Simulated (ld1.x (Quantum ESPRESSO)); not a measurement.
## Debugging a pseudopotential input (Hf, ld1.x (Quantum ESPRESSO) 7.5)

Command:

```bash
ld1.x < Hf.in > Hf.out
```

Input:

```
&input
   title='Hf', zed=72., rel=1, dft='PBE', iswitch=3,
   config='[Xe] 4f14 5d2 6s1.75 6p0.25',
   nld=3, rlderiv=2.65, eminld=-7.0, emaxld=5.0, deld=0.02
 /
 &inputp
   pseudotype=3, zval=30.0, tm=.true., lloc=-1, rcloc=2.20,
   nlcc=.true., new_core_ps=.true.,
   which_augfun='PSQ', rmatch_augfun_nc=.true.,
   file_pseudopw='Hf.UPF', file_wfcaegen='ae.wfc', file_wfcncgen='nc.wfc', file_beta='beta', file_chi='chi', file_wfcusgen='us.wfc'
 /
6
5S  1  0   2.00   0.00  1.80  2.10  0.0
6S  2  0   1.75   0.00  1.80  2.10  0.0
5P  2  1   6.00   0.00  2.00  2.45  0.0
6P  3  1   0.25   0.00  2.00  2.45  0.0
5D  3  2   2.00   0.00  1.80  2.35  0.0
5D  3  2   0.00   3.45  1.80  2.35  0.0
 &test
   configts(1)='5s2 5p6 5d2 6s1.75 6p0.25'
 /
```

This is an input that runs to its end, with one change: valence charge typed as zval=30.0. The unchanged file is no sound one. The ghost test of this file was not conclusive. Its overlap operator is not positive definite in a basis up to 400 Ry (lowest eigenvalue s -0.05, p -1.16), so the file is unfit for use: the generalised eigenproblem breaks down once the basis is large enough, and its test numbers describe a broken file.

**Question.** How does the run end?

**Answer.** The program refuses the input: "ld1_readin: supplied ( 30.00) and calculated ( 12.00) valence charge do not match".

```
Program LD1 v.7.5

 %%%%%%%%%%%%%%%%%%%%%%%%%%%%%%%%%%%%%%%%%%%%%%%%%%%%%%%%%%%%%%%%%%%%%%%%%%%%%%
     Error in routine ld1_readin (1):
     supplied ( 30.00) and calculated ( 12.00) valence charge do not match
 %%%%%%%%%%%%%%%%%%%%%%%%%%%%%%%%%%%%%%%%%%%%%%%%%%%%%%%%%%%%%%%%%%%%%%%%%%%%%%

     stopping ...
```
